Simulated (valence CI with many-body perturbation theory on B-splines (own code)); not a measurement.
# Ac XIX: E2, M1 decay

Level of theory: configuration interaction combined with many-body perturbation theory (CI+MBPT): three valence electrons over a frozen Dirac-Fock core [Xe] 4f14, a basis of 7 s, 7 p, 8 d, 6 f, 4 g, 1 h functions for each j, with the one-electron correlation potential Σ1, the two-electron term Σ2, the three-electron term Σ3, Breit, model QED; selected CI, second order for the rest, scaled by the run's own slope (own B-spline code, finite nucleus).

No measured levels were compared; by estimate terms of the open shell hold to 2 to 4 % of their energy, and close levels can change places. Excitations out of the core, of the other parity, are not computed and may begin above about 69.7 eV (a cautious bound); beyond it only levels of the ground parity were kept, without lifetimes.

Lines 1 to 50 of 120 in falling wavelength, among levels below 561940 cm⁻¹, chosen from the decays that carry over 1 % of a level's rate. Wavelengths and rates use the calculated energies, so an error of 3000 cm⁻¹ moves a line at 6424 Å by 19 % and its rate by three times that or more. Electric multipoles are in the length gauge, E1 and E2 with the static RPA response of the core. S is in atomic units (e²a₀⁴ for E2 and M2, e²a₀⁶ for E3), for M1 in squared Bohr magnetons. Weak lines are less certain than strong ones. Lines between different terms over intervals too small for the method are left out, as are lines whose strength nearly cancels. Intervals below about 3000 cm⁻¹, as at the head of this list, are uncertain by tens of per cent.

Levels are named by their leading jj configuration (3d3/2^4 stands for four electrons in 3d with j = 3/2), which in mixed levels can hold well under half, so a name can repeat and another be missing. Letters in brackets count levels of one name in rising energy.

| λ vac (Å) | Upper | Lower | Type | A (s⁻¹) | S (a.u.) |
| --- | --- | --- | --- | --- | --- |
| 46820 | (5d3/2^2 5d5/2) J=9/2 | (5d3/2^2 5d5/2) J=7/2 | M1 | 7.95e-02 | 3.03e+00 |
| 6424 | (5d3/2^2 5d5/2) J=7/2 | (5d3/2^2 5d5/2) J=5/2 [a] | M1 | 6.30e+01 | 4.95e+00 |
| 6331 | (5d3/2 5d5/2^2) J=11/2 | (5d3/2 5d5/2^2) J=9/2 | M1 | 2.08e+01 | 2.35e+00 |
| 5280 | (5d3/2 5d5/2^2) J=5/2 [b] | (5d3/2 5d5/2^2) J=3/2 [a] | M1 | 4.90e+01 | 1.61e+00 |
| 4399 | (5d3/2 5d5/2^2) J=5/2 [a] | (5d3/2 5d5/2^2) J=7/2 [a] | M1 | 4.47e+01 | 8.46e-01 |
| 3054 | (5d5/2^3) J=3/2 | (5d3/2 5d5/2^2) J=3/2 [b] | M1 | 1.57e+02 | 6.65e-01 |
| 2926 | (5d3/2^2 5d5/2) J=5/2 [b] | (5d3/2^2 5d5/2) J=7/2 | M1 | 3.68e+01 | 2.05e-01 |
| 2785 | (5d3/2 5d5/2^2) J=7/2 [b] | (5d3/2 5d5/2^2) J=7/2 [a] | M1 | 1.01e+02 | 6.45e-01 |
| 2538 | (5d3/2^2 5d5/2) J=5/2 [b] | (5d3/2^2 5d5/2) J=3/2 | M1 | 2.95e+02 | 1.07e+00 |
| 2516 | (5d3/2 5d5/2^2) J=5/2 [a] | (5d3/2^2 5d5/2) J=5/2 [b] | M1 | 6.22e+02 | 2.21e+00 |
| 2257 | (5d3/2 5d5/2^2) J=3/2 [b] | (5d3/2 5d5/2^2) J=1/2 | M1 | 3.21e+02 | 5.46e-01 |
| 2060 | (5d3/2 5d5/2^2) J=3/2 [b] | (5d3/2 5d5/2^2) J=3/2 [a] | M1 | 5.24e+02 | 6.79e-01 |
| 2059 | (5d5/2^3) J=5/2 | (5d3/2 5d5/2^2) J=3/2 [b] | M1 | 4.43e+02 | 8.60e-01 |
| 2013 | (5d3/2 5d5/2^2) J=5/2 [b] | (5d3/2^2 5d5/2) J=5/2 [b] | M1 | 1.07e+03 | 1.95e+00 |
| 2010 | (5d3/2^2 5d5/2) J=5/2 [b] | (5d3/2^2 5d5/2) J=5/2 [a] | M1 | 6.86e+01 | 1.24e-01 |
| 2009 | (5d5/2^3) J=9/2 | (5d3/2 5d5/2^2) J=11/2 | M1 | 2.82e+02 | 8.48e-01 |
| 1961 | (5d3/2^2 5d5/2) J=5/2 [a] | (5d3/2^3) J=3/2 | M1 | 3.57e+03 | 5.98e+00 |
| 1954 | (5d3/2 5d5/2^2) J=7/2 [a] | (5d3/2^2 5d5/2) J=7/2 | M1 | 1.35e+03 | 3.00e+00 |
| 1890 | (5d3/2 5d5/2^2) J=7/2 [b] | (5d3/2^2 5d5/2) J=5/2 [b] | M1 | 2.31e+02 | 4.62e-01 |
| 1800 | (5d3/2 5d5/2^2) J=9/2 | (5d3/2^2 5d5/2) J=9/2 | M1 | 2.58e+03 | 5.58e+00 |
| 1733 | (5d3/2 5d5/2^2) J=9/2 | (5d3/2^2 5d5/2) J=7/2 | M1 | 1.65e+03 | 3.18e+00 |
| 1631 | (5d3/2^2 5d5/2) J=3/2 | (5d3/2^3) J=3/2 | M1 | 2.97e+03 | 1.91e+00 |
| 1606 | (5d3/2 5d5/2^2) J=3/2 [a] | (5d3/2^2 5d5/2) J=1/2 | M1 | 9.82e+02 | 6.03e-01 |
| 1604 | (5d5/2^3) J=3/2 | (5d3/2 5d5/2^2) J=5/2 [b] | M1 | 3.11e+02 | 1.90e-01 |
| 1525 | (5d5/2^3) J=9/2 | (5d3/2 5d5/2^2) J=9/2 | M1 | 3.80e+03 | 5.00e+00 |
| 1504 | (5d3/2 5d5/2^2) J=1/2 | (5d3/2^2 5d5/2) J=1/2 | M1 | 5.66e+03 | 1.43e+00 |
| 1503 | (5d3/2^2 5d5/2) J=7/2 | (5d3/2^3) J=3/2 | E2 | 2.84e+00 | 1.55e-01 |
| 1498 | (5d3/2 5d5/2^2) J=7/2 [a] | (5d3/2^2 5d5/2) J=5/2 [a] | M1 | 6.10e+03 | 6.08e+00 |
| 1445 | (5d3/2^2 5d5/2) J=1/2 | (5d3/2^3) J=3/2 | M1 | 1.11e+03 | 2.47e-01 |
| 1445 | (5d3/2^2 5d5/2) J=1/2 | (5d3/2^3) J=3/2 | E2 | 1.57e+01 | 1.77e-01 |
| 1426 | (5d3/2 5d5/2^2) J=3/2 [a] | (5d3/2^2 5d5/2) J=3/2 | M1 | 5.76e+03 | 2.47e+00 |
| 1401 | (5d3/2 5d5/2^2) J=11/2 | (5d3/2^2 5d5/2) J=9/2 | M1 | 1.85e+03 | 2.27e+00 |
| 1387 | (5d5/2^3) J=9/2 | (5d3/2 5d5/2^2) J=7/2 [a] | M1 | 5.35e+03 | 5.29e+00 |
| 1384 | (5d5/2^3) J=3/2 | (5d3/2 5d5/2^2) J=5/2 [a] | M1 | 3.48e+03 | 1.37e+00 |
| 1353 | (5d3/2 5d5/2^2) J=5/2 [a] | (5d3/2^2 5d5/2) J=7/2 | M1 | 2.35e+02 | 1.30e-01 |
| 1345 | (5d3/2 5d5/2^2) J=1/2 | (5d3/2^2 5d5/2) J=3/2 | M1 | 2.94e+02 | 5.31e-02 |
| 1334 | (5d5/2^3) J=5/2 | (5d3/2 5d5/2^2) J=7/2 [b] | M1 | 1.40e+03 | 7.39e-01 |
| 1298 | (5d5/2^3) J=3/2 | (5d3/2 5d5/2^2) J=1/2 | M1 | 2.14e+03 | 6.93e-01 |
| 1279 | (5d5/2^3) J=5/2 | (5d3/2 5d5/2^2) J=5/2 [b] | M1 | 2.27e+03 | 1.06e+00 |
| 1264 | (5d3/2 5d5/2^2) J=5/2 [a] | (5d3/2^2 5d5/2) J=3/2 | M1 | 3.01e+03 | 1.35e+00 |
| 1261 | (5d3/2 5d5/2^2) J=3/2 [b] | (5d3/2^2 5d5/2) J=5/2 [b] | M1 | 3.33e+03 | 9.92e-01 |
| 1242 | (5d3/2 5d5/2^2) J=3/2 [a] | (5d3/2^2 5d5/2) J=5/2 [a] | M1 | 2.78e+03 | 7.90e-01 |
| 1230 | (5d5/2^3) J=3/2 | (5d3/2 5d5/2^2) J=3/2 [a] | M1 | 3.56e+03 | 9.85e-01 |
| 1192 | (5d3/2 5d5/2^2) J=5/2 [b] | (5d3/2^2 5d5/2) J=7/2 | M1 | 1.71e+03 | 6.47e-01 |
| 1177 | (5d3/2 5d5/2^2) J=7/2 [b] | (5d3/2^2 5d5/2) J=9/2 | M1 | 9.56e+02 | 4.62e-01 |
| 1148 | (5d3/2 5d5/2^2) J=7/2 [b] | (5d3/2^2 5d5/2) J=7/2 | M1 | 9.68e+02 | 4.35e-01 |
| 1135 | (5d5/2^3) J=5/2 | (5d3/2 5d5/2^2) J=5/2 [a] | M1 | 3.45e+03 | 1.12e+00 |
| 1118 | (5d3/2 5d5/2^2) J=5/2 [a] | (5d3/2^2 5d5/2) J=5/2 [a] | M1 | 4.31e+02 | 1.34e-01 |
| 1030 | (5d5/2^3) J=5/2 | (5d3/2 5d5/2^2) J=3/2 [a] | M1 | 4.08e+03 | 9.91e-01 |
| 1006 | (5d3/2 5d5/2^2) J=5/2 [b] | (5d3/2^2 5d5/2) J=5/2 [a] | M1 | 2.19e+02 | 4.96e-02 |

Run time: the run behind this took 69 s of wall time on one thread of Intel Xeon at 2.3 GHz. The host was shared with other jobs.
